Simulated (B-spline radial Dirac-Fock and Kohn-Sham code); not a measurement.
Calculated with a radial B-spline solver, using Dirac-Fock (average of configuration) total-energy differences with a finite nucleus, the Breit interaction including its frequency dependence, and self-energy and vacuum-polarisation corrections. Free atoms and ions in their tabulated ground configurations, energies from the vacuum level.

Question: Order these levels by binding energy, lowest first.
A. U 5d5/2
B. Bh⁶⁺ 6s
C. Ni⁷⁺ 3d
D. Po⁴⁺ 5p3/2
E. Tl³⁺ 5p3/2
F. La³⁺ 4d5/2

Answer: A (104.0 eV), E (114.1 eV), F (137.0 eV), D (156.8 eV), C (159.4 eV), B (180.8 eV).
